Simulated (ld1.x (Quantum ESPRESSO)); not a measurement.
## Transferability test, PAW potential for antimony (Sb)

| Item | Value |
| --- | --- |
| Element | Sb (Z = 51) |
| Generator | ld1.x (Quantum ESPRESSO) 7.5 |
| Type | PAW |
| Functional | LDA (PZ) |
| Relativity | fully relativistic |
| Frozen core | [Kr] |
| Valence charge | 15 |
| Reference configuration | 4d10 5s2 5p3 |
| Partial waves | 5s (bound): rcut 1.55, rcutus 2.10 bohr; 5s channel at 0.5 Ry: rcut 1.55, rcutus 2.10 bohr; 5p (bound): rcut 2.05, rcutus 2.30 bohr; 5p channel at 0.15 Ry: rcut 2.05, rcutus 2.30 bohr; 4d (bound): rcut 1.05, rcutus 1.45 bohr; 4d channel at -2.05 Ry: rcut 1.05, rcutus 1.45 bohr |
| Local potential | all-electron potential smoothed inside 1.80 bohr (lloc = -1) |
| Core correction | Bessel-smoothed model core inside 0.95 bohr |
| Augmentation charge | BG, radius 1.20 bohr |

Open shells are filled in proportion to 2j + 1 (rel_dist='average').

Energies are relative to the spin-unpolarised reference configuration 4d10 5s2 5p3; without spin polarisation the order of configurations can differ from experiment.

| valence configuration | charge | ΔE all-electron (eV) | error AE − PS (meV) |
| --- | --- | --- | --- |
| 4d10 5s2 5p2 | +1 | 8.538 | +0.5 |
| 4d10 5s2 5p1 | +2 | 24.813 | +6.2 |
| 4d10 5s2 5p0 | +3 | 49.625 | +29 |
| 4d10 5s2 5p3.3 | -0.3 | -1.212 | -0.1 |
| 4d10 5s1 5p4 | 0 | 8.181 | +8.1 |
| 4d10 5s1 5p3 | +1 | 17.328 | +12 |
| 4d10 5s0 5p5 | 0 | 16.588 | +3.6 |

Levels in the configuration 4d10 5s2 5p3.3:

```
   level  all-electron (eV)  pseudo (eV)
4d j=3/2            -32.047      -32.044
4d j=5/2            -30.796      -30.793
5s j=1/2            -10.981      -10.982
5p j=1/2             -3.486       -3.486
5p j=3/2             -2.893       -2.893
```

The ghost test of this file was not conclusive.

Run time: the run behind this took 3.8 s of wall time on one thread (processor not recorded).
